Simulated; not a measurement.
Reactions of AlH5Si (`[AlH2][SiH3]`).

Program: an electronic-structure code. Geometries: PBE0-D4/def2-TZVP. ΔE: electronic, gas phase. CCSD(T)/CBS is the MP2 limit (def2-TZVPP, def2-QZVPP) plus CCSD(T) − MP2 in def2-TZVPP, frozen cores. This one scheme is used for every species. Double bonds are as drawn, so ΔE can hold a change between cis and trans. Functionals use def2-TZVPP. B3LYP here is the variant with VWN-RPA as its local correlation; programs differ in this. def2 core potentials past Kr. For As, In outer-core shells are correlated without core-valence functions, which leaves a few kJ/mol of doubt a bond. Scalar relativity is left out up to krypton. Each species was taken in one conformer, which may not be the lowest. Close contacts that the SMILES don't draw, and that count in the energies: O···In 2.38 Å in `[CH3][In]([F])[O][Si](O)(O)O`.

| reaction | CCSD(T)/CBS(def2) (kJ/mol) |
| --- | --- |
| `[AlH2][SiH3]` + `OC1=CS1` → `[SiH3]OC1=CS1` + `[AlH3]` | -87 |
| `[AlH2][SiH3]` + `O[AsH2]` → `O[AsH][SiH3]` + `[AlH3]` | ? |
| `[AlH2][SiH3]` + `F/C=C\S` → `F/C=C/[S][AlH2]` + SiH₄ | -105 |
| `[AlH2][SiH3]` + `[CH3][In]([F])[O][Si](O)(O)O` → `O[Si](O)(O)[O][AlH2]` + `[CH3][In]([F])[SiH3]` | ? |
| `[AlH2][SiH3]` + `NB(O)Cl` → `NB(Cl)O[SiH3]` + `[AlH3]` | -75 |
| `[AlH2][SiH3]` + `OCBF` → `OC[BH][AlH2]` + `F[SiH3]` | 54 |
| `[AlH2][SiH3]` + `OC=S` → `[AlH2][O]C=S` + SiH₄ | -138 |
| `[AlH2][SiH3]` + `O[SiH2]O` → `O[SiH2][O][AlH2]` + SiH₄ | ? |
| `[AlH2][SiH3]` + `CC(C)S` → `CC(C)S[SiH3]` + `[AlH3]` | -49 |
| `[AlH2][SiH3]` + `CCO[SiH2]Cl` → `CCO[SiH3]` + `[AlH2][SiH2]Cl` | 25 |

Fill in the missing values. (Estimate.)

The calculation gave: `[AlH2][SiH3]` + `O[AsH2]` → `O[AsH][SiH3]` + `[AlH3]`: -16.8 kJ/mol; `[AlH2][SiH3]` + `[CH3][In]([F])[O][Si](O)(O)O` → `O[Si](O)(O)[O][AlH2]` + `[CH3][In]([F])[SiH3]`: -108.9 kJ/mol; `[AlH2][SiH3]` + `O[SiH2]O` → `O[SiH2][O][AlH2]` + SiH₄: -161.6 kJ/mol.

Largest T1 diagnostic: 0.018, for `[AlH2][O]C=S`.

Wall times of runs on species here (4 to 15 atoms): PBE0-D4/def2-TZVPP single point (26 runs), 0.35 to 10 s each on 2 to 4 threads, plus one NVIDIA H100 GPU for 2 of the runs; PBE0-D4/def2-TZVP vibrational analysis (22 runs), 6 s to 6 min each on 2 to 4 threads, plus one NVIDIA H100 GPU for one of the runs. They ran on various AMD EPYC, Arm Neoverse and Intel Xeon processors (where recorded). Some hosts and some GPUs were shared, and the program was a development build.
